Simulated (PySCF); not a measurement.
Consider 3,3-dimethylbutyraldehyde, `CC(C)(C)CC=O` (C6H12O). Optimised structure (Å), atoms numbered from 1:
```
C    -1.5944   -0.6316    0.5596
C    -0.3383    0.0385   -0.0056
C    -0.2693    1.4833    0.4989
C    -0.4037    0.0182   -1.5359
C     0.8756   -0.7593    0.4895
C     2.2561   -0.3273    0.0883
O     2.5458    0.6114   -0.6077
H    -1.6817   -1.6758    0.2180
H    -1.5876   -0.6357    1.6617
H    -2.4999   -0.0963    0.2331
H    -0.2172    1.5168    1.5996
H    -1.1702    2.0384    0.1930
H     0.6078    2.0074    0.0950
H     0.4728    0.5087   -1.9813
H    -1.3052    0.5450   -1.8866
H    -0.4542   -1.0150   -1.9173
H     0.8855   -0.8035    1.5964
H     0.7935   -1.8210    0.1837
H     3.0668   -0.9812    0.5074
```

Energies: ωB97X-D3(BJ)/ma-def2-TZVP (PySCF, density fitting, integration grid level 2) on PBE0-D3(BJ)/ma-def2-SVP structures. Thermal corrections: GFN2-xTB frequencies, unscaled, ideal gas at 298.15 K and 1 bar, quasi-RRHO entropy. These were taken at the GFN2-xTB minima.

**Question.** Rank these of its positions by gas-phase deprotonation enthalpy, most acidic first.
A. C6 (carbonyl-type carbon)
B. C5 (carbon α to the carbonyl-type group)

**Answer.** B (1529 kJ/mol), A (1660 kJ/mol).

**Question.** For C5 (carbon α to the carbonyl-type group), what are ΔE (electronic) and ΔG(298 K) of the loss of the proton?

**Answer.** ΔE = 1561 and ΔG = 1498 kJ/mol, beside ΔH = 1529 kJ/mol. The product is `CC(C)(C)[CH-]C=O`.

**Question.** Of those listed, which site of deprotonation is favoured in chloroform (IEF-PCM), and by how much?

**Answer.** C5 (carbon α to the carbonyl-type group), by 118 kJ/mol over C6 (carbonyl-type carbon); the gas phase favours the same one.

Known limits: C1 is not listed: the run failed or kept an imaginary mode, or the ion rearranged or equalled another.

The PySCF run behind this (19 atoms in its input) needed 5.3 min on one thread of Intel Xeon Gold 6455B, with a peak memory of 1.6 GiB. The host was shared, so the time is rough.
